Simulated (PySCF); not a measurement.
barium atom (Ba), singlet (core potentials on Ba).

Here is a job for PySCF.
```python
from pyscf import gto, scf, dft
from pyscf.prop import polarizability

mol = gto.M(
    atom='''
Ba    0.000000    0.000000    0.000000
''',
    basis='def2-tzvp',
    ecp={'Ba': 'def2-tzvp'},
    charge=0,
    spin=0,
    verbose=4,
)

mf = dft.RKS(mol)
mf.xc = 'b3lyp'
mf.kernel()
alpha = mf.Polarizability().polarizability()[2, 2]
print('alpha_zz =', alpha)
```

Problem. What is the computed HOMO-LUMO gap (B3LYP/def2-TZVP, polarisability run with PySCF)?

Solution. 2.35 eV

Problem. Give the polarisability along z at the level B3LYP/def2-TZVP, polarisability.

Solution. 256.3 bohr³

Problem. What HOMO energy does B3LYP/def2-TZVP, polarisability give?

Solution. -3.57 eV

Problem. What is the computed total energy (B3LYP/def2-TZVP, polarisability)?

Solution. -25.4658 Eh

Problem. What number of basis functions does B3LYP/def2-TZVP, polarisability give?

Solution. 40
